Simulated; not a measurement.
Born–Oppenheimer molecular dynamics of C2H8ClGa (12 atoms, charge 0, multiplicity 1). It starts at the highest image of a converged band, a first-order saddle point between two minima.

All numbers below come from RKS PBE0-D4/def2-SVP.

```yaml
ensemble: NVE (velocity Verlet)
time_step: 0.5 fs
steps_asked: 200
starting_velocities_drawn_for: 300 K
seed: 10071
```

Frames 0.5 fs apart, positions in Å, forces in eV/Å.

Velocities at 90 fs (Å/ps):

```
Ga -0.04 7.12 0.83
H 5.32 -21.35 3.92
C -0.03 -2.40 4.37
H -14.03 -3.11 -3.07
H -1.24 -10.93 -0.12
H 11.55 -2.64 1.03
C 0.95 -2.04 1.94
H -10.21 -13.17 7.14
H -10.36 -5.68 4.52
H 18.62 -3.15 8.32
Cl -0.26 -9.57 -5.08
H 1.72 -43.29 24.36
```

```xyz
12
Properties=species:S:1:pos:R:3:forces:R:3 time_fs=90 energy_less_start_eV=-0.260 T=503
Ga 0.013 0.191 -0.177 -0.66 2.56 0.61
H -0.048 -0.568 1.923 -0.33 -2.67 -0.09
C 1.823 -0.006 -0.830 0.64 -0.42 0.46
H 2.111 -0.977 -1.265 -0.20 0.09 -0.11
H 1.888 0.788 -1.588 0.06 -0.03 -0.11
H 2.570 0.229 -0.042 -0.38 0.04 -0.19
C -1.839 -0.023 -0.804 0.89 -0.16 0.02
H -2.378 -0.934 -0.641 -0.30 -0.98 0.45
H -2.508 0.800 -0.656 -0.32 0.91 0.83
H -1.686 0.015 -1.865 0.30 -0.15 -1.31
Cl 0.072 2.468 0.889 -0.02 -1.74 -0.75
H 0.051 0.135 1.953 0.33 2.55 0.20
12
Properties=species:S:1:pos:R:3:forces:R:3 time_fs=90.5 energy_less_start_eV=-0.284 T=522
Ga 0.013 0.195 -0.177 -0.66 2.55 0.65
H -0.045 -0.581 1.925 -0.35 -2.85 -0.13
C 1.823 -0.008 -0.828 0.66 -0.44 0.49
H 2.104 -0.978 -1.266 -0.18 0.07 -0.09
H 1.887 0.783 -1.588 0.07 0.02 -0.13
H 2.575 0.228 -0.042 -0.44 0.01 -0.24
C -1.838 -0.024 -0.803 0.64 -0.35 0.14
H -2.384 -0.942 -0.637 -0.11 -0.69 0.37
H -2.514 0.798 -0.653 -0.22 0.81 0.77
H -1.676 0.014 -1.863 0.25 -0.15 -1.32
Cl 0.072 2.463 0.886 -0.02 -1.73 -0.74
H 0.053 0.117 1.965 0.35 2.73 0.24
12
Properties=species:S:1:pos:R:3:forces:R:3 time_fs=91 energy_less_start_eV=-0.348 T=570
Ga 0.013 0.199 -0.177 -0.64 2.52 0.70
H -0.044 -0.602 1.927 -0.29 -2.38 -0.14
C 1.823 -0.009 -0.825 0.66 -0.44 0.49
H 2.096 -0.979 -1.268 -0.16 0.06 -0.07
H 1.887 0.777 -1.589 0.07 0.07 -0.15
H 2.579 0.227 -0.042 -0.46 -0.01 -0.27
C -1.837 -0.025 -0.802 0.34 -0.51 0.17
H -2.390 -0.951 -0.632 0.11 -0.36 0.28
H -2.520 0.798 -0.647 -0.07 0.65 0.70
H -1.666 0.011 -1.863 0.19 -0.15 -1.21
Cl 0.072 2.458 0.884 -0.02 -1.71 -0.73
H 0.055 0.104 1.978 0.29 2.27 0.23
12
Properties=species:S:1:pos:R:3:forces:R:3 time_fs=91.5 energy_less_start_eV=-0.426 T=628
Ga 0.013 0.202 -0.176 -0.63 2.48 0.74
H -0.043 -0.628 1.928 -0.16 -1.47 -0.10
C 1.823 -0.011 -0.823 0.62 -0.44 0.45
H 2.088 -0.981 -1.270 -0.14 0.03 -0.04
H 1.887 0.772 -1.589 0.08 0.09 -0.15
H 2.583 0.225 -0.043 -0.46 -0.02 -0.26
C -1.837 -0.027 -0.801 0.03 -0.62 0.10
H -2.395 -0.961 -0.627 0.32 -0.03 0.18
H -2.526 0.800 -0.641 0.10 0.44 0.61
H -1.655 0.009 -1.867 0.09 -0.15 -0.98
Cl 0.072 2.453 0.881 -0.02 -1.70 -0.71
H 0.058 0.098 1.992 0.16 1.37 0.16
12
Properties=species:S:1:pos:R:3:forces:R:3 time_fs=92 energy_less_start_eV=-0.483 T=672
Ga 0.013 0.206 -0.176 -0.61 2.43 0.79
H -0.043 -0.658 1.929 -0.02 -0.42 -0.02
C 1.823 -0.012 -0.820 0.54 -0.42 0.37
H 2.080 -0.982 -1.272 -0.11 0.01 -0.02
H 1.887 0.767 -1.591 0.08 0.11 -0.14
H 2.585 0.224 -0.045 -0.42 -0.03 -0.23
C -1.836 -0.028 -0.800 -0.25 -0.69 -0.03
H -2.400 -0.972 -0.621 0.51 0.27 0.09
H -2.532 0.803 -0.632 0.30 0.21 0.50
H -1.644 0.006 -1.873 -0.02 -0.14 -0.68
Cl 0.072 2.448 0.878 -0.02 -1.67 -0.69
H 0.061 0.095 2.006 0.02 0.34 0.05
12
Properties=species:S:1:pos:R:3:forces:R:3 time_fs=92.5 energy_less_start_eV=-0.505 T=690
Ga 0.013 0.210 -0.175 -0.58 2.37 0.83
H -0.043 -0.689 1.930 0.11 0.50 0.08
C 1.824 -0.014 -0.818 0.44 -0.39 0.26
H 2.071 -0.983 -1.275 -0.08 -0.02 0.00
H 1.887 0.762 -1.592 0.08 0.11 -0.12
H 2.586 0.223 -0.047 -0.36 -0.03 -0.17
C -1.835 -0.029 -0.799 -0.48 -0.71 -0.21
H -2.403 -0.981 -0.614 0.66 0.52 0.02
H -2.537 0.806 -0.623 0.48 -0.02 0.39
H -1.633 0.003 -1.880 -0.14 -0.14 -0.34
Cl 0.072 2.442 0.876 -0.02 -1.65 -0.66
H 0.064 0.092 2.020 -0.11 -0.56 -0.07
12
Properties=species:S:1:pos:R:3:forces:R:3 time_fs=93 energy_less_start_eV=-0.499 T=686
Ga 0.013 0.214 -0.175 -0.56 2.31 0.85
H -0.042 -0.719 1.931 0.19 1.15 0.16
C 1.825 -0.015 -0.815 0.32 -0.36 0.11
H 2.062 -0.984 -1.277 -0.05 -0.05 0.02
H 1.887 0.758 -1.594 0.08 0.10 -0.09
H 2.586 0.221 -0.050 -0.27 -0.02 -0.09
C -1.835 -0.031 -0.798 -0.64 -0.70 -0.39
H -2.405 -0.990 -0.608 0.78 0.72 -0.05
H -2.542 0.809 -0.613 0.64 -0.22 0.28
H -1.623 0.000 -1.888 -0.27 -0.13 0.01
Cl 0.072 2.437 0.873 -0.02 -1.62 -0.64
H 0.067 0.088 2.034 -0.19 -1.19 -0.17
12
Properties=species:S:1:pos:R:3:forces:R:3 time_fs=93.5 energy_less_start_eV=-0.481 T=673
Ga 0.012 0.218 -0.174 -0.54 2.26 0.86
H -0.041 -0.746 1.932 0.24 1.50 0.22
C 1.825 -0.017 -0.812 0.18 -0.33 -0.06
H 2.053 -0.985 -1.279 -0.02 -0.07 0.04
H 1.887 0.754 -1.596 0.08 0.08 -0.04
H 2.586 0.220 -0.052 -0.17 -0.01 0.01
C -1.834 -0.033 -0.797 -0.73 -0.66 -0.56
H -2.405 -0.997 -0.602 0.85 0.85 -0.11
H -2.544 0.812 -0.602 0.77 -0.39 0.17
H -1.613 -0.004 -1.896 -0.39 -0.12 0.33
Cl 0.071 2.431 0.870 -0.03 -1.59 -0.61
H 0.070 0.081 2.047 -0.23 -1.52 -0.24
12
Properties=species:S:1:pos:R:3:forces:R:3 time_fs=94 energy_less_start_eV=-0.468 T=664
Ga 0.012 0.223 -0.173 -0.51 2.21 0.86
H -0.039 -0.769 1.934 0.26 1.69 0.26
C 1.826 -0.019 -0.810 0.03 -0.29 -0.25
H 2.044 -0.986 -1.281 0.00 -0.09 0.07
H 1.888 0.750 -1.598 0.07 0.05 0.01
H 2.585 0.218 -0.055 -0.05 0.00 0.11
C -1.834 -0.035 -0.796 -0.76 -0.60 -0.71
H -2.403 -1.001 -0.596 0.88 0.91 -0.14
H -2.545 0.814 -0.590 0.86 -0.51 0.07
H -1.604 -0.008 -1.904 -0.50 -0.10 0.61
Cl 0.071 2.426 0.867 -0.03 -1.56 -0.59
H 0.071 0.071 2.060 -0.25 -1.71 -0.29
12
Properties=species:S:1:pos:R:3:forces:R:3 time_fs=94.5 energy_less_start_eV=-0.470 T=666
Ga 0.012 0.227 -0.173 -0.49 2.16 0.86
H -0.037 -0.789 1.937 0.27 1.81 0.30
C 1.827 -0.021 -0.807 -0.13 -0.27 -0.44
H 2.035 -0.988 -1.283 0.03 -0.11 0.10
H 1.889 0.746 -1.601 0.07 0.03 0.06
H 2.584 0.217 -0.057 0.06 0.01 0.21
C -1.833 -0.037 -0.796 -0.70 -0.52 -0.82
H -2.399 -1.004 -0.590 0.86 0.90 -0.17
H -2.544 0.815 -0.579 0.91 -0.59 -0.02
H -1.596 -0.013 -1.910 -0.59 -0.08 0.82
Cl 0.071 2.420 0.864 -0.03 -1.53 -0.57
H 0.073 0.057 2.072 -0.26 -1.82 -0.34
12
Properties=species:S:1:pos:R:3:forces:R:3 time_fs=95 energy_less_start_eV=-0.494 T=684
Ga 0.012 0.231 -0.172 -0.47 2.12 0.85
H -0.034 -0.803 1.940 0.26 1.79 0.31
C 1.828 -0.023 -0.805 -0.27 -0.24 -0.61
H 2.026 -0.990 -1.284 0.06 -0.12 0.12
H 1.890 0.742 -1.603 0.06 0.00 0.11
H 2.583 0.215 -0.059 0.17 0.02 0.30
C -1.833 -0.039 -0.795 -0.58 -0.43 -0.90
H -2.393 -1.004 -0.585 0.81 0.82 -0.17
H -2.540 0.814 -0.567 0.91 -0.62 -0.09
H -1.590 -0.017 -1.914 -0.66 -0.06 0.97
Cl 0.071 2.414 0.861 -0.04 -1.49 -0.56
H 0.074 0.038 2.083 -0.25 -1.79 -0.35
12
Properties=species:S:1:pos:R:3:forces:R:3 time_fs=95.5 energy_less_start_eV=-0.539 T=718
Ga 0.012 0.235 -0.171 -0.44 2.08 0.83
H -0.031 -0.814 1.944 0.23 1.64 0.31
C 1.828 -0.025 -0.802 -0.39 -0.22 -0.75
H 2.017 -0.992 -1.286 0.09 -0.12 0.15
H 1.891 0.738 -1.604 0.06 -0.02 0.15
H 2.582 0.214 -0.060 0.26 0.03 0.37
C -1.833 -0.041 -0.795 -0.40 -0.32 -0.93
H -2.385 -1.003 -0.580 0.71 0.68 -0.15
H -2.534 0.811 -0.556 0.87 -0.60 -0.14
H -1.585 -0.022 -1.915 -0.72 -0.03 1.05
Cl 0.071 2.408 0.858 -0.04 -1.45 -0.54
H 0.074 0.015 2.094 -0.23 -1.65 -0.34
```

Of the whole run (100 fs, mean temperature of the second half 339 K): The conserved energy stayed within 0.25 meV per atom of its start (net change -0.081 meV per atom), so the integration is sound. A run of 0.1 ps of so small a system gives no equilibrium averages. The orbitals stay closed-shell, which can raise the energy where a bond breaks towards radicals; this wasn't checked here.

Run time: 6.3 min on 4 threads of Arm Neoverse V1, on a shared host, peak memory 0.31 GiB.
